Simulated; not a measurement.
Species: Md37+. Configuration: [Kr] 4d10 4f14 5s2 5p2.

Calculated with a radial shooting solver on a logarithmic mesh with Libxc functionals: scalar-relativistic Kohn-Sham, SCAN, spin-polarised, spherical densities, finite nucleus; open shells are filled with parallel spins first (spin-orbit coupling, left out, can overturn this in heavy ions); meta-GGA in the generalised Kohn-Sham scheme; Fermi nuclear charge, rms radius 5.89 fm (estimated from 0.836 A^(1/3) + 0.57 fm).

Energy parts (Ry):
| part | energy |
|---|---|
| total | -69890.7306 |
| kinetic | 86166.4491 |
| electron-nucleus | -174466.0034 |
| Hartree | 19432.2122 |
| exchange-correlation | -1023.3884 |

Orbitals (lengths in bohr, moments of r in powers of bohr):
\begin{tabular}{lrrr}
orbital & occ. & eigenvalue (Ry) & <r^2> \\ \hline
1s up & 1 & -10849.50 & 0.0001987 \\
1s down & 1 & -10849.43 & 0.0001987 \\
2s up & 1 & -2181.753 & 0.002927 \\
2s down & 1 & -2181.707 & 0.002927 \\
2p up & 3 & -1763.336 & 0.002771 \\
2p down & 3 & -1763.270 & 0.002771 \\
3s up & 1 & -633.7237 & 0.01874 \\
3s down & 1 & -633.6657 & 0.01874 \\
3p up & 3 & -519.4886 & 0.02094 \\
3p down & 3 & -519.4276 & 0.02094 \\
3d up & 5 & -434.4975 & 0.01760 \\
3d down & 5 & -434.4311 & 0.01760 \\
4s up & 1 & -232.7212 & 0.08356 \\
4s down & 1 & -232.6546 & 0.08362 \\
4p up & 3 & -194.9776 & 0.09927 \\
4p down & 3 & -194.9320 & 0.09923 \\
4d up & 5 & -162.1052 & 0.1057 \\
4d down & 5 & -162.0254 & 0.1055 \\
4f up & 7 & -129.6212 & 0.09612 \\
4f down & 7 & -129.5067 & 0.09580 \\
5s up & 1 & -112.7339 & 0.2968 \\
5s down & 1 & -112.1316 & 0.2957 \\
5p up & 2 & -98.68495 & 0.3533 \\
\end{tabular}

The highest occupied level is 5p up at -1342.7 eV. The electron density at the nucleus is 1.496e+07 e/bohr^3 (large components only). The spin density at the nucleus is -66.9 e/bohr^3 (1s -34.5, 2s 18.3, 3s 62.1, 4s 128.4, 5s -241.1). The density falls to 0.001 e/bohr^3 at r = 1.22 bohr.

Empty levels of this run are not shown, since the potential may be unsettled where no density lies.

The run behind this took 0.27 s of wall time on one thread (processor not recorded).
